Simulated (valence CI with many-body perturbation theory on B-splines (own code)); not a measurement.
## Hs²⁵⁺: E2, M1 decay

Level of theory: valence CI with perturbative core correlation (CI+MBPT): five valence electrons over a frozen Dirac-Fock core [Xe] 4f14 5d10, a basis of 7 s, 7 p, 7 d, 7 f, 4 g, 2 h functions for each j, with the one-electron correlation potential Σ1, the two-electron term Σ2, the three-electron term Σ3, Breit, model QED; selected CI, second order for the rest, scaled by the run's own slope (own B-spline code, finite nucleus).

No measured spectrum was set against this ion. As an estimate, terms of the open shell hold to a few per cent of their energy, and close levels can change places; configurations with another count of f electrons can be misplaced by thousands of cm⁻¹. Core correlation moves these levels by up to 14000 cm⁻¹, and in measured spectra 5 to 20 % of such shifts remained as error; rates that hang on mixing are uncertain with them. Among the levels kept, up to 360 cm⁻¹ of a level comes from second order outside the variational space, and about a tenth of that is noise between levels of different J, which matters for small intervals. The start configuration was taken from a lighter ion of the sequence.

Lines 1 to 50 of 72 in falling wavelength, among levels below 15.047 eV, chosen from the decays that carry over 1 % of a level's rate. Wavelengths and rates use the calculated energies, so an error of 2000 cm⁻¹ moves a line at 1473 nm by 29 % and its rate by three times that or more. Electric multipoles are in the length gauge, E1 and E2 with the static RPA response of the core. S is in atomic units (e²a₀⁴ for E2 and M2, e²a₀⁶ for E3), for M1 in squared Bohr magnetons. Weak lines are less certain than strong ones. Lines between different terms over intervals too small for the method are left out, as are lines whose strength nearly cancels. The highest levels of a list are the least certain.

Levels are named by their leading jj configuration (3d3/2^4 stands for four electrons in 3d with j = 3/2), which in mixed levels can hold well under half, so a name can repeat and another be missing. Letters in brackets count levels of one name in rising energy.

```tsv
λ vac (nm)	Upper	Lower	Type	A (s⁻¹)	S (a.u.)
1473	(5f5/2^3 5f7/2 6s) J=15/2 [a]	(5f5/2^3 5f7/2 6s) J=13/2 [a]	M1	1.25e+01	2.38e+01
811.2	(5f5/2^4 6s) J=9/2	(5f5/2^4 6s) J=7/2	M1	8.32e+01	1.65e+01
807.0	(5f5/2^2 5f7/2 6s^2) J=15/2	(5f5/2^2 5f7/2 6s^2) J=13/2	M1	2.06e+01	6.44e+00
725.6	(5f5/2^2 5f7/2 6s^2) J=9/2 [a]	(5f5/2^2 5f7/2 6s^2) J=11/2 [a]	M1	2.04e+01	2.88e+00
695.2	(5f5/2 5f7/2^2 6s^2) J=15/2	(5f5/2 5f7/2^2 6s^2) J=13/2	M1	2.16e+01	4.30e+00
689.5	(5f5/2^3 5f7/2 6s) J=13/2 [a]	(5f5/2^3 5f7/2 6s) J=11/2 [a]	M1	1.65e+02	2.81e+01
677.8	(5f5/2^3 6s^2) J=5/2	(5f5/2^3 6s^2) J=3/2	M1	4.02e+00	2.79e-01
625.2	(5f5/2^2 5f7/2 6s^2) J=9/2 [b]	(5f5/2^2 5f7/2 6s^2) J=7/2 [b]	M1	6.82e+01	6.18e+00
608.5	(5f5/2^3 5f7/2 6s) J=13/2 [b]	(5f5/2^3 5f7/2 6s) J=13/2 [a]	M1	3.95e+01	4.62e+00
575.9	(5f5/2^3 5f7/2 6s) J=9/2 [b]	(5f5/2^3 5f7/2 6s) J=9/2 [a]	M1	8.70e+01	6.16e+00
518.0	(5f5/2^2 5f7/2 6s^2) J=1/2	(5f5/2^2 5f7/2 6s^2) J=3/2 [a]	M1	4.45e+01	4.58e-01
515.0	(5f5/2^2 5f7/2 6s^2) J=3/2 [b]	(5f5/2^2 5f7/2 6s^2) J=3/2 [a]	M1	6.65e+01	1.35e+00
479.8	(5f5/2^2 5f7/2 6s^2) J=13/2	(5f5/2^2 5f7/2 6s^2) J=11/2 [a]	M1	1.86e+02	1.07e+01
467.1	(5f5/2^2 5f7/2 6s^2) J=11/2 [b]	(5f5/2^2 5f7/2 6s^2) J=13/2	M1	1.57e+01	7.12e-01
374.8	(5f5/2^3 5f7/2 6s) J=1/2	(5f5/2^4 6s) J=3/2	M1	6.18e+02	2.41e+00
368.5	(5f5/2^2 5f7/2 6s^2) J=5/2 [a]	(5f5/2^3 6s^2) J=5/2	M1	8.77e+01	9.75e-01
363.9	(5f5/2^2 5f7/2 6s^2) J=3/2 [a]	(5f5/2^3 6s^2) J=5/2	M1	4.68e+01	3.34e-01
351.3	(5f5/2^2 5f7/2 6s^2) J=11/2 [b]	(5f5/2^2 5f7/2 6s^2) J=9/2 [a]	M1	5.57e+01	1.07e+00
339.9	(5f5/2^3 5f7/2 6s) J=11/2 [a]	(5f5/2^4 6s) J=9/2	M1	1.50e+03	2.61e+01
338.3	(5f5/2^2 5f7/2 6s^2) J=7/2 [a]	(5f5/2^3 6s^2) J=5/2	M1	2.43e+01	2.79e-01
329.3	(5f5/2 5f7/2^2 6s^2) J=11/2	(5f5/2^2 5f7/2 6s^2) J=11/2 [b]	M1	8.69e+01	1.38e+00
323.3	(5f5/2^3 5f7/2 6s) J=13/2 [b]	(5f5/2^3 5f7/2 6s) J=11/2 [a]	M1	2.86e+02	5.02e+00
312.3	(5f5/2^3 5f7/2 6s) J=3/2 [a]	(5f5/2^4 6s) J=3/2	M1	4.75e+02	2.15e+00
296.9	(5f5/2 5f7/2^2 6s^2) J=3/2	(5f5/2^2 5f7/2 6s^2) J=5/2 [b]	M1	1.88e+02	7.29e-01
288.9	(5f5/2^2 5f7/2 6s^2) J=9/2 [b]	(5f5/2^2 5f7/2 6s^2) J=9/2 [a]	M1	1.04e+02	9.26e-01
283.0	(5f5/2 5f7/2^2 6s^2) J=9/2	(5f5/2^2 5f7/2 6s^2) J=7/2 [b]	M1	5.91e+01	4.96e-01
282.9	(5f5/2^3 5f7/2 6s) J=7/2 [b]	(5f5/2^4 6s) J=5/2	M1	1.63e+03	1.09e+01
282.4	(5f5/2 5f7/2^2 6s^2) J=13/2	(5f5/2^2 5f7/2 6s^2) J=13/2	M1	3.57e+02	4.17e+00
267.3	(5f5/2 5f7/2^2 6s^2) J=15/2	(5f5/2^2 5f7/2 6s^2) J=15/2	M1	8.08e+02	9.15e+00
267.3	(5f5/2^3 5f7/2 6s) J=5/2 [b]	(5f5/2^4 6s) J=5/2	M1	2.67e+02	1.13e+00
263.6	(5f5/2^3 6s^2) J=5/2	(5f5/2^3 6s^2) J=9/2	E2	3.46e-01	2.36e-01
262.9	(5f5/2 5f7/2^2 6s^2) J=7/2	(5f5/2^2 5f7/2 6s^2) J=7/2 [b]	M1	1.43e+02	7.70e-01
260.5	(5f5/2^2 5f7/2 6s^2) J=7/2 [b]	(5f5/2^3 6s^2) J=5/2	M1	1.55e+03	8.14e+00
240.3	(5f5/2^3 5f7/2 6s) J=5/2 [b]	(5f5/2^4 6s) J=3/2	M1	6.27e+02	1.94e+00
238.7	(5f5/2^2 5f7/2 6s^2) J=5/2 [a]	(5f5/2^3 6s^2) J=3/2	M1	1.29e+03	3.89e+00
236.8	(5f5/2^2 5f7/2 6s^2) J=3/2 [a]	(5f5/2^3 6s^2) J=3/2	M1	1.19e+03	2.34e+00
236.7	(5f5/2^2 5f7/2 6s^2) J=11/2 [b]	(5f5/2^2 5f7/2 6s^2) J=11/2 [a]	M1	4.30e+01	2.54e-01
227.6	(5f5/2^2 5f7/2 6s^2) J=11/2 [a]	(5f5/2^3 6s^2) J=9/2	M1	2.67e+03	1.40e+01
226.4	(5f5/2 5f7/2^2 6s^2) J=9/2	(5f5/2^2 5f7/2 6s^2) J=7/2 [a]	M1	8.86e+02	3.81e+00
218.6	(5f5/2^3 5f7/2 6s) J=9/2 [a]	(5f5/2^4 6s) J=7/2	M1	1.73e+03	6.71e+00
214.1	(5f5/2^2 5f7/2 6s^2) J=5/2 [b]	(5f5/2^3 6s^2) J=5/2	M1	9.09e+02	1.98e+00
213.3	(5f5/2 5f7/2^2 6s^2) J=7/2	(5f5/2^2 5f7/2 6s^2) J=7/2 [a]	M1	7.17e+02	2.06e+00
213.2	(5f5/2^2 5f7/2 6s^2) J=3/2 [b]	(5f5/2^3 6s^2) J=5/2	M1	5.38e+02	7.74e-01
211.6	(5f5/2^3 5f7/2 6s) J=3/2 [b]	(5f5/2^4 6s) J=5/2	M1	1.05e+03	1.47e+00
206.6	(5f5/2^2 5f7/2 6s^2) J=9/2 [b]	(5f5/2^2 5f7/2 6s^2) J=11/2 [a]	M1	1.37e+01	4.48e-02
202.9	(5f5/2 5f7/2^2 6s^2) J=7/2	(5f5/2^2 5f7/2 6s^2) J=5/2 [a]	M1	2.36e+03	5.84e+00
200.8	(5f5/2 5f7/2^2 6s^2) J=15/2	(5f5/2^2 5f7/2 6s^2) J=13/2	M1	1.21e+03	5.79e+00
196.9	(5f5/2^3 5f7/2 6s) J=9/2 [b]	(5f5/2^4 6s) J=9/2	M1	1.36e+03	3.84e+00
193.1	(5f5/2 5f7/2^2 6s^2) J=11/2	(5f5/2^2 5f7/2 6s^2) J=13/2	M1	1.93e+02	6.17e-01
189.0	(5f5/2 5f7/2^2 6s^2) J=3/2	(5f5/2^2 5f7/2 6s^2) J=3/2 [a]	M1	2.89e+03	2.89e+00
```

The run behind this took 25 min of wall time on one thread of Intel Xeon at 2.3 GHz. The host was shared with other jobs, which can slow a run.
